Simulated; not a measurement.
A geometry relaxed with B3LYP-D3(BJ)/def2-TZVP, charge 0, multiplicity 1:

```xyz
11

Si     1.7709    -0.1223    -0.7157
H     -1.5474     1.5397     0.9888
O      2.5131    -0.2452    -2.0371
H     -0.0801    -1.7387     1.2198
H      3.0335     1.3208     0.4564
Si    -1.9053     0.5475    -0.0502
H     -0.5540    -2.1599    -1.1227
Si    -0.2544    -1.1189    -0.1154
O      2.2193     0.8102     0.5478
H     -1.9728     1.2180    -1.3690
H     -3.2228    -0.0512     0.2673
```

Task: Write the SMILES of this molecule.

Result: `O=[Si](O)[SiH2][SiH3]`
